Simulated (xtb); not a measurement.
Intended: HfI₃ (SMILES [I][Hf+]([I])[I]), charge +1, singlet, at a GFN2-xTB geometry (such geometries of metal compounds can be far from the true shape) (the multiplicity is a formal guess), GFN2-xTB (xtb).

Input for xtb:
```
$ xtb mol.xyz --gfn 2 --chrg 1 --uhf 0 --json

# file mol.xyz
4

Hf   -0.00000000   -0.00000000   -0.00000000
I    -4.08640077   -3.14209935   -0.49717687
I    -0.06349652    4.69563388   -2.18303346
I     4.14989728   -1.55353453    2.68021034
```

What the program printed (banner, timings and long lists left out):

```
 242      9.8924342  0.212669E+02  0.566E+01    0.63       1.0  T
 243     -8.9915169 -0.188840E+02  0.190E+01    4.21       1.0  T
 244      9.8590650  0.188506E+02  0.567E+01    0.65       1.0  T
 245     -8.9882968 -0.188474E+02  0.201E+01    4.62       1.0  T
 246      9.6958775  0.186842E+02  0.563E+01    0.36       1.0  T
 247     -8.9582514 -0.186541E+02  0.234E+01    8.95       1.0  T
 248    -11.5477882 -0.258954E+01  0.252E+01    0.01       1.0  T
 249    -11.5366062  0.111821E-01  0.243E+01    0.01       1.0  T
 250     -8.9849408  0.255167E+01  0.186E+01    5.17       1.0  T

   *** convergence criteria cannot be satisfied within 250 iterations ***

         #    Occupation            Energy/Eh            Energy/eV
      -------------------------------------------------------------
         1        2.0000           -0.9877417             -26.8778
       ...           ...                  ...                  ...
         6        2.0000           -0.6781977             -18.4547
         7        2.0000           -0.6415967             -17.4587
         8        2.0000           -0.6405100             -17.4292
         9        2.0000           -0.6403244             -17.4241
        10        2.0000           -0.5884079             -16.0114
        11        2.0000           -0.5862035             -15.9514
        12        2.0000           -0.5859513             -15.9445 (HOMO)
ERROR STOP

Error termination. Backtrace:
        13                         -0.3958154             -10.7707 (LUMO)
        14                         -0.3011341              -8.1943
        15                         -0.3010348              -8.1916
        16                         -0.3008915              -8.1877
        17                         -0.3004659              -8.1761
       ...                                ...                  ...
        36                         -0.0400299              -1.0893
      -------------------------------------------------------------
                  HL-Gap            0.1901358 Eh            5.1739 eV
             Fermi-level           -0.4908834 Eh          -13.3576 eV

########################################################################
[ERROR] Program stopped due to fatal error
-3- Single point calculation terminated
-2- xtb_calculator_singlepoint: Electronic structure method terminated
-1- scf: Self consistent charge iterator did not converge
########################################################################

abnormal termination of xtb
```

Diagnose this run.

Coordinates in bohr were typed where the program reads ångström. The run doesn't converge: `-1- scf: Self consistent charge iterator did not converge`. Mend: convert the coordinates to ångström or declare the unit.
```diff
-I    -4.08640077   -3.14209935   -0.49717687
-I    -0.06349652    4.69563388   -2.18303346
-I     4.14989728   -1.55353453    2.68021034
+I     -2.16243016    -1.66272737    -0.26309467
+I     -0.03360091     2.48482244    -1.15521156
+I      2.19603107    -0.82209507     1.41830623
```
The mended run converges to -12.65748 Eh.
